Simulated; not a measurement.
## Nudged elastic band run: C$_{2}$H$_{8}$AlB

Input:

```yaml
crystal:
  periodic: [false, false, false]
  atoms:
    - { symbol: C, position_ang: [-0.583449, 1.381225, -0.372124] }
    - { symbol: C, position_ang: [0.016532, 0.747331, 0.877917] }
    - { symbol: B, position_ang: [0.646658, -0.679585, 0.780377] }
    - { symbol: Al, position_ang: [0.405926, -2.011606, -0.873324] }
    - { symbol: H, position_ang: [-1.319317, 0.708706, -0.847306] }
    - { symbol: H, position_ang: [-1.101904, 2.330112, -0.161139] }
    - { symbol: H, position_ang: [0.196386, 1.595645, -1.121245] }
    - { symbol: H, position_ang: [-0.779615, 0.572654, 1.64138] }
    - { symbol: H, position_ang: [0.700178, 1.446437, 1.39605] }
    - { symbol: H, position_ang: [1.265097, -1.051012, 1.761135] }
    - { symbol: H, position_ang: [-0.854435, -3.002355, -0.986583] }
    - { symbol: H, position_ang: [1.484943, -2.092851, -2.060938] }
basis:
  gaussian: { orbitals: cc-pVDZ }
hamiltonian:
  xc: pbe0
  dispersion: d4
neb:
  order_check: false
  images: 7
  f_tol: 0.05
  max_iterations: 25
  final_atoms:
    - { symbol: C, position_ang: [-0.63315589, 1.88750662, 0.06319941] }
    - { symbol: C, position_ang: [-0.19843346, 0.50230382, 0.53236226] }
    - { symbol: B, position_ang: [0.48089345, -0.46150201, -0.48978611] }
    - { symbol: Al, position_ang: [0.6075301, -2.58232038, -0.31273083] }
    - { symbol: H, position_ang: [-1.50469035, 1.81765863, -0.60704936] }
    - { symbol: H, position_ang: [-0.91888181, 2.54170431, 0.90200699] }
    - { symbol: H, position_ang: [0.17030768, 2.38659225, -0.50033355] }
    - { symbol: H, position_ang: [-0.97118326, 0.02987991, 1.16230349] }
    - { symbol: H, position_ang: [0.6763439, 0.60077526, 1.22745248] }
    - { symbol: H, position_ang: [1.0547445, 0.07550924, -1.42308683] }
    - { symbol: H, position_ang: [-0.41129209, -3.54150637, -1.10257198] }
    - { symbol: H, position_ang: [1.72481725, -3.31190027, 0.58243402] }
  initial_path:
    images:
      - { positions_ang: [[-0.583449, 1.381225, -0.372124], [0.016532, 0.747331, 0.877917], [0.646658, -0.679585, 0.780377], [0.405926, -2.011606, -0.873324], [-1.319317, 0.708706, -0.847306], [-1.101904, 2.330112, -0.161139], [0.196386, 1.595645, -1.121245], [-0.779615, 0.572654, 1.64138], [0.700178, 1.446437, 1.39605], [1.265097, -1.051012, 1.761135], [-0.854435, -3.002355, -0.986583], [1.484943, -2.092851, -2.060938]] }
      - { positions_ang: [[-0.5873198, 1.40167283, -0.35208033], [-0.04192777, 0.74695052, 0.89389692], [0.69900275, -0.59835001, 0.7335811], [0.4277682, -2.01592648, -0.78023311], [-1.26850274, 0.73324226, -0.89987444], [-1.17464164, 2.32178234, -0.12906327], [0.20973664, 1.69948303, -1.03538759], [-0.84865317, 0.49759099, 1.58062878], [0.57881015, 1.45690976, 1.47568435], [1.48873696, -1.13689821, 1.28687811], [-0.90682069, -2.80520984, -1.00738465], [1.50081109, -2.35654619, -1.73244586]] }
      - { positions_ang: [[-0.59119061, 1.42212066, -0.33203665], [-0.10038755, 0.74657004, 0.90987685], [0.75134751, -0.51711501, 0.6867852], [0.44961041, -2.02024696, -0.68714222], [-1.21768847, 0.75777852, -0.95244287], [-1.24737927, 2.31345269, -0.09698755], [0.22308728, 1.80332105, -0.94953018], [-0.91769133, 0.42252797, 1.51987755], [0.45744231, 1.46738252, 1.5553187], [1.71237692, -1.22278443, 0.81262122], [-0.95920638, -2.60806468, -1.02818631], [1.51667918, -2.62024138, -1.40395373]] }
      - { positions_ang: [[-0.59506141, 1.44256849, -0.31199298], [-0.15884732, 0.74618957, 0.92585677], [0.80369226, -0.43588002, 0.6399893], [0.47145261, -2.02456744, -0.59405134], [-1.16687421, 0.78231478, -1.00501131], [-1.32011691, 2.30512303, -0.06491182], [0.23643791, 1.90715908, -0.86367277], [-0.9867295, 0.34746496, 1.45912633], [0.33607446, 1.47785528, 1.63495305], [1.93601688, -1.30867064, 0.33836433], [-1.01159206, -2.41091952, -1.04898796], [1.53254727, -2.88393656, -1.07546159]] }
      - { positions_ang: [[-0.59893221, 1.46301632, -0.29194931], [-0.21730709, 0.74580909, 0.94183669], [0.85603702, -0.35464503, 0.59319339], [0.49329481, -2.02888792, -0.50096045], [-1.11605994, 0.80685104, -1.05757975], [-1.39285455, 2.29679338, -0.03283609], [0.24978855, 2.01099711, -0.77781536], [-1.05576766, 0.27240194, 1.3983751], [0.21470662, 1.48832804, 1.7145874], [2.15965684, -1.39455686, -0.13589257], [-1.06397775, -2.21377436, -1.06978961], [1.54841536, -3.14763175, -0.74696945]] }
      - { positions_ang: [[-0.60748813, 1.5691389, -0.20316213], [-0.21258868, 0.68493277, 0.83946809], [0.76225112, -0.38135927, 0.32244852], [0.52185364, -2.16724604, -0.45390304], [-1.21321754, 1.05955294, -0.94494715], [-1.27436136, 2.35802111, 0.20087468], [0.22991833, 2.10489589, -0.70844491], [-1.03462156, 0.21177144, 1.3393572], [0.33011594, 1.26643984, 1.59280367], [1.88342876, -1.02704033, -0.45769113], [-0.90080634, -2.54570737, -1.0779852], [1.59251583, -3.18869888, -0.41461859]] }
      - { positions_ang: [[-0.61604405, 1.67526147, -0.11437495], [-0.20787028, 0.62405645, 0.73709948], [0.66846523, -0.40807352, 0.05170364], [0.55041246, -2.30560415, -0.40684564], [-1.31037515, 1.31225483, -0.83231455], [-1.15586818, 2.41924884, 0.43458545], [0.21004812, 2.19879468, -0.63907445], [-1.01347546, 0.15114093, 1.2803393], [0.44552526, 1.04455165, 1.47101994], [1.60720067, -0.65952381, -0.7794897], [-0.73763492, -2.87764037, -1.08618079], [1.6366163, -3.22976601, -0.08226772]] }
      - { positions_ang: [[-0.62459997, 1.78138405, -0.02558777], [-0.20315187, 0.56318013, 0.63473087], [0.57467934, -0.43478776, -0.21904124], [0.57897128, -2.44396227, -0.35978823], [-1.40753275, 1.56495673, -0.71968196], [-1.03737499, 2.48047658, 0.66829622], [0.1901779, 2.29269346, -0.569704], [-0.99232936, 0.09051042, 1.2213214], [0.56093458, 0.82266345, 1.34923621], [1.33097258, -0.29200729, -1.10128826], [-0.57446351, -3.20957337, -1.09437639], [1.68071678, -3.27083314, 0.25008315]] }
      - { positions_ang: [[-0.63315589, 1.88750662, 0.06319941], [-0.19843346, 0.50230382, 0.53236226], [0.48089345, -0.46150201, -0.48978611], [0.6075301, -2.58232038, -0.31273083], [-1.50469035, 1.81765863, -0.60704936], [-0.91888181, 2.54170431, 0.90200699], [0.17030768, 2.38659225, -0.50033355], [-0.97118326, 0.02987991, 1.16230349], [0.6763439, 0.60077526, 1.22745248], [1.0547445, 0.07550924, -1.42308683], [-0.41129209, -3.54150637, -1.10257198], [1.72481725, -3.31190027, 0.58243402]] }
```

Run as:

```bash
$ dft run input.yaml --threads 2 --pin off --max-ram 3072MiB --backend cpu --events-out ev --progress --plain --runs-dir out
```

Output, in part (warnings, iteration lines):

```
NEB end point (image 0): max|allowed force component| = 1.746e-2 eV/Å (the criterion of neb.relax_end_points is 1.000e-2)
NEB end point (image 8): max|allowed force component| = 1.281e-2 eV/Å (the criterion of neb.relax_end_points is 1.000e-2)
NEB iter   1: max|band force component| = 3.870e0 eV/Å  barrier→ = 4.3141 eV  barrier← = 4.2845 eV  Δτ_max = 0.2000 Å  (239 SCF iters)
NEB iter   2: max|band force component| = 2.630e0 eV/Å  barrier→ = 2.9634 eV  barrier← = 2.9338 eV  Δτ_max = 0.2000 Å  (202 SCF iters)
NEB iter   3: max|band force component| = 2.599e0 eV/Å  barrier→ = 2.1999 eV  barrier← = 2.1703 eV  Δτ_max = 0.2000 Å  (195 SCF iters)
NEB iter   4: max|band force component| = 2.356e0 eV/Å  barrier→ = 1.5097 eV  barrier← = 1.4801 eV  Δτ_max = 0.2000 Å  (196 SCF iters)
NEB iter   5: max|band force component| = 1.528e0 eV/Å  barrier→ = 0.8731 eV  barrier← = 0.8435 eV  Δτ_max = 0.1990 Å  (195 SCF iters)
NEB iter   6: max|band force component| = 6.650e-1 eV/Å  barrier→ = 0.4486 eV  barrier← = 0.4190 eV  Δτ_max = 0.2000 Å  (193 SCF iters)
NEB iter   7: max|band force component| = 8.459e-1 eV/Å  barrier→ = 0.2853 eV  barrier← = 0.2557 eV  Δτ_max = 0.1003 Å  (192 SCF iters)
NEB iter   8: max|band force component| = 2.588e-1 eV/Å  barrier→ = 0.2262 eV  barrier← = 0.1966 eV  CI = image 3  Δτ_max = 0.1994 Å  (197 SCF iters)
NEB iter   9: max|band force component| = 5.724e-1 eV/Å  barrier→ = 0.2221 eV  barrier← = 0.1925 eV  CI = image 3  Δτ_max = 0.0999 Å  (193 SCF iters)
NEB iter  10: max|band force component| = 1.832e-1 eV/Å  barrier→ = 0.2226 eV  barrier← = 0.1930 eV  CI = image 3  Δτ_max = 0.0547 Å  (185 SCF iters)
NEB iter  11: max|band force component| = 1.265e-1 eV/Å  barrier→ = 0.2218 eV  barrier← = 0.1922 eV  CI = image 3  Δτ_max = 0.0530 Å  (183 SCF iters)
NEB iter  12: max|band force component| = 6.219e-2 eV/Å  barrier→ = 0.2206 eV  barrier← = 0.1909 eV  CI = image 3  Δτ_max = 0.0323 Å  (176 SCF iters)
NEB iter  13: max|band force component| = 6.839e-2 eV/Å  barrier→ = 0.2192 eV  barrier← = 0.1896 eV  CI = image 3  Δτ_max = 0.0162 Å  (175 SCF iters)
NEB iter  14: max|band force component| = 6.907e-2 eV/Å  barrier→ = 0.2189 eV  barrier← = 0.1893 eV  CI = image 3  Δτ_max = 0.0323 Å  (147 SCF iters)
NEB iter  15: max|band force component| = 6.891e-2 eV/Å  barrier→ = 0.2184 eV  barrier← = 0.1888 eV  CI = image 3  Δτ_max = 0.0646 Å  (165 SCF iters)
NEB iter  16: max|band force component| = 6.627e-2 eV/Å  barrier→ = 0.2167 eV  barrier← = 0.1871 eV  CI = image 3  Δτ_max = 0.1290 Å  (167 SCF iters)
NEB iter  17: max|band force component| = 1.150e-1 eV/Å  barrier→ = 0.2118 eV  barrier← = 0.1822 eV  CI = image 3  Δτ_max = 0.0647 Å  (177 SCF iters)
NEB iter  18: max|band force component| = 9.741e-2 eV/Å  barrier→ = 0.2085 eV  barrier← = 0.1789 eV  CI = image 3  Δτ_max = 0.0647 Å  (173 SCF iters)
NEB iter  19: max|band force component| = 8.694e-2 eV/Å  barrier→ = 0.2050 eV  barrier← = 0.1754 eV  CI = image 3  Δτ_max = 0.0646 Å  (177 SCF iters)
NEB iter  20: max|band force component| = 8.643e-2 eV/Å  barrier→ = 0.2009 eV  barrier← = 0.1713 eV  CI = image 3  Δτ_max = 0.1290 Å  (160 SCF iters)
NEB iter  21: max|band force component| = 9.902e-2 eV/Å  barrier→ = 0.1915 eV  barrier← = 0.1619 eV  CI = image 3  Δτ_max = 0.1991 Å  (171 SCF iters)
NEB iter  22: max|band force component| = 1.235e-1 eV/Å  barrier→ = 0.1734 eV  barrier← = 0.1438 eV  CI = image 3  Δτ_max = 0.1989 Å  (169 SCF iters)
NEB iter  23: max|band force component| = 1.591e-1 eV/Å  barrier→ = 0.1520 eV  barrier← = 0.1224 eV  CI = image 3  Δτ_max = 0.1987 Å  (181 SCF iters)
NEB iter  24: max|band force component| = 5.724e-1 eV/Å  barrier→ = 0.1393 eV  barrier← = 0.1096 eV  CI = image 2  Δτ_max = 0.2000 Å  (188 SCF iters)
NEB iter  25: max|band force component| = 2.963e-1 eV/Å  barrier→ = 0.1463 eV  barrier← = 0.1167 eV  CI = image 2  Δτ_max = 0.1990 Å  (193 SCF iters)
Error: NEB band did not converge after 25 iterations: max|band force component| = 2.96e-1 eV/Å (threshold 5.0e-2); raise `neb.max_iterations` in a new run, which can start from the last band evaluated (`neb.initial_path`, with `crystal.atoms` and `neb.final_atoms` set to its first and last images), …
```

It did not converge within its limit. The band didn't meet its force threshold, so its energies are provisional: the largest band force was still 0.30 eV/Å, and over the last iterations the top moved between 0.14 and 0.15 eV.

Final band:

```tsv
image	path coordinate (Å)	energy (eV)
0	0.00	0.000
1	1.34	0.062
2	2.68	0.146
3	3.76	0.118
4	4.82	0.114
5	5.90	0.100
6	6.97	0.090
7	8.04	0.064
8	9.11	0.030
```

Time of the run: 16 min on 2 threads of AMD EPYC 7571 (shared host), peak memory 0.22 GiB.
